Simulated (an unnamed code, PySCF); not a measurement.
Gas-phase reaction (SMILES): CO[Si](C)(C)OC [dimethoxy(dimethyl)silane] + 2 O (H2O) + 3 [SiH4] (SiH4) → 2 CO (CH4O) [methanol] + 2 C[SiH3] + 2 O[SiH3] [hydroxysilane]; bond separation energy.

Geometries: B3LYP-D3(BJ)/def2-TZVP minima from the unnamed code, one conformer each, not searched for the lowest. Cores are frozen in the correlated levels unless marked. No spin-orbit coupling. Non-relativistic. Basis-set limits of correlation are two-point, X^-3; Hartree-Fock from the larger set. The bracket is a focal-point correction in the basis named. Thermal terms are rigid-rotor harmonic-oscillator values from B3LYP-D3(BJ) frequencies (unnamed code or PySCF) at 298.15 K and 1 atm. 1 Eh = 627.5095 kcal/mol.

```json
[
 {"species": "CO[Si](C)(C)OC", "E, RI-MP2/CBS(cc-pV(T+d)Z,cc-pV(Q+d)Z)+[CCSD(T)-MP2]/cc-pV(D+d)Z (unnamed code) (Eh)": "-598.95434", "E, PBE0-D4/def2-TZVPD (unnamed code + dftd4) (Eh)": "-599.35618", "H - E (Eh)": "0.17130", "G - E (Eh)": "0.12072"},
 {"species": "CO (CH4O)", "E, RI-MP2/CBS(cc-pV(T+d)Z,cc-pV(Q+d)Z)+[CCSD(T)-MP2]/cc-pV(D+d)Z (unnamed code) (Eh)": "-115.61353", "E, PBE0-D4/def2-TZVPD (unnamed code + dftd4) (Eh)": "-115.64059", "H - E (Eh)": "0.05533", "G - E (Eh)": "0.02827"},
 {"species": "C[SiH3]", "E, RI-MP2/CBS(cc-pV(T+d)Z,cc-pV(Q+d)Z)+[CCSD(T)-MP2]/cc-pV(D+d)Z (unnamed code) (Eh)": "-330.73611", "E, PBE0-D4/def2-TZVPD (unnamed code + dftd4) (Eh)": "-331.05339", "H - E (Eh)": "0.06602", "G - E (Eh)": "0.03705"},
 {"species": "O (H2O)", "E, RI-MP2/CBS(cc-pV(T+d)Z,cc-pV(Q+d)Z)+[CCSD(T)-MP2]/cc-pV(D+d)Z (unnamed code) (Eh)": "-76.37565", "E, PBE0-D4/def2-TZVPD (unnamed code + dftd4) (Eh)": "-76.38102", "H - E (Eh)": "0.02495", "G - E (Eh)": "0.00353"},
 {"species": "O[SiH3]", "E, RI-MP2/CBS(cc-pV(T+d)Z,cc-pV(Q+d)Z)+[CCSD(T)-MP2]/cc-pV(D+d)Z (unnamed code) (Eh)": "-366.68445", "E, PBE0-D4/def2-TZVPD (unnamed code + dftd4) (Eh)": "-366.99078", "H - E (Eh)": "0.04319", "G - E (Eh)": "0.01395"},
 {"species": "[SiH4] (SiH4)", "E, RI-MP2/CBS(cc-pV(T+d)Z,cc-pV(Q+d)Z)+[CCSD(T)-MP2]/cc-pV(D+d)Z (unnamed code) (Eh)": "-291.46103", "E, PBE0-D4/def2-TZVPD (unnamed code + dftd4) (Eh)": "-291.75741", "H - E (Eh)": "0.03520", "G - E (Eh)": "0.01198"}
]
```

Problem. Work out ΔE and ΔH, ΔG, ΔS and the equilibrium constant at 298.15 K at the first level, then ΔH at the second.

Solution. 
1. ΔE = [2×(-115.61353) + 2×(-330.73611) + 2×(-366.68445)] - [(-598.95434) + 2×(-76.37565) + 3×(-291.46103)] = 0.02055 Eh = 12.9 kcal/mol at RI-MP2/CBS(cc-pV(T+d)Z,cc-pV(Q+d)Z)+[CCSD(T)-MP2]/cc-pV(D+d)Z.
2. The terms H - E add up to 0.00228 Eh, so ΔH = (0.02055 + (0.00228))×627.5095 = 14.3 kcal/mol.
3. The terms G - E add up to -0.00518 Eh, so ΔG = 9.6 kcal/mol, and ΔS = (0.00228 - (-0.00518))×627509.5/298.15 = 15.7 cal/(mol K).
4. log10 K = -ΔG/(RT ln 10) = -7.0, with RT ln 10 = 1.3642 kcal/mol.
5. With ΔH and ΔS taken as constant, ΔG changes sign near ΔH/ΔS = 910 K, a rough figure that leaves out heat capacities.
6. At PBE0-D4/def2-TZVPD the same steps give ΔE = 13.1 and ΔH = 14.6 kcal/mol, a shift of +0.3 from the first level.
7. These values are not checked against measurement here, since the tables used lack a sound gas-phase enthalpy of formation for at least one species.
